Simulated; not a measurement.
The numbers below are computed, except where a source is named.
Ionisation ladder of protactinium, from Pa to Pa3+. Each ion is in the ground configuration listed by NIST, and IE = E(next ion) - E(this ion). Code: a radial shooting solver on a logarithmic mesh with Libxc functionals. Model: Dirac Kohn-Sham, PBE, spin-unpolarised, spherical densities, point nucleus; open shells fill j = l - 1/2 first.

| species | configuration | E (hartree) | IE, Delta-SCF (eV) | -e(HOMO) (eV) | HOMO | <r> HOMO (bohr) | IE, NIST (eV) | kind | error (eV) |
|---|---|---|---|---|---|---|---|---|---|
| Pa | [Rn] 5f2 6d1 7s2 | -27302.0455 | 5.629 | 2.374 | 5f5/2 | 1.60 | 5.9 | semi-emp. | -0.261 |
| Pa+ | [Rn] 5f2 7s2 | -27301.8387 | 12.652 | 9.657 | 5f5/2 | 1.54 | 11.9 | semi-emp. | +0.752 |
| Pa2+ | [Rn] 5f2 6d1 | -27301.3737 | 18.197 | 14.246 | 6d3/2 | 2.76 | 18.6 | semi-emp. | -0.403 |
| Pa3+ | [Rn] 5f2 | -27300.7050 | 31.146 | 24.389 | 5f5/2 | 1.48 | 30.9 | semi-emp. | +0.246 |

Reference values: NIST Atomic Spectra Database (exp. = measured, semi-emp. = semi-empirical, theory = theoretical value adopted there). Errors are taken from the NIST values before rounding. The ionisation energy per charge of the ion left behind rises most, in proportion, at Pa3+ ([Rn] 5f2), from 6.066 to 7.786 eV. Against the entries that are not theoretical the mean signed error is +0.1 % and the largest +6.3 %. Spin polarisation and multiplet splitting are left out, so open shells lie too high by an amount that depends on their filling.

Beside tabulated values, note that spin-unpolarised runs miss the spin-polarisation part of the exchange energy of open shells.

Time and hardware: 5 timed runs behind this needed 0.23 to 3.7 s of wall time each (median 0.25 s), on one thread (processor not recorded).
